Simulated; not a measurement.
Species: Li+. Configuration: 2s2 (not the ground configuration). Method: Dirac Kohn-Sham, PBE, spin-unpolarised, spherical densities, finite nucleus; Fermi nuclear charge, rms radius 2.444 fm; computed with a radial shooting solver on a logarithmic mesh with Libxc functionals.

X-ray form factor f0, the Fourier transform of the density (f0(0) = 2):

sin(theta)/lambda (1/angstrom),f0 (electrons)
0.05,1.810
0.1,1.342
0.15,0.811
0.2,0.387
0.25,0.124
0.3,0.000
0.4,-0.028
0.5,0.021
0.6,0.054
0.8,0.062
1,0.046
1.25,0.028
1.5,0.017
2,0.007

The run behind this took 0.03 s (wall time) on one thread of Arm Neoverse N1. The host was shared with other jobs.
